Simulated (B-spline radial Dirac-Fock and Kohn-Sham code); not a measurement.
The computed values come from a radial finite-basis atomic code: a relativistic independent-particle model: LDA orbitals of the hole state, radiative multipoles to third order, Auger rates from the Coulomb interaction with a continuum orbital, Dirac-Fock energies. Free neutral atoms.

Question: Order these holes by fluorescence yield, smallest first.
A. Er L2 (2p1/2)
B. Cd L3 (2p3/2)
C. Au L2 (2p1/2)
D. Am L3 (2p3/2)
E. At K (1s)

Answer: B (0.0615), A (0.216), C (0.349), D (0.467), E (0.973).
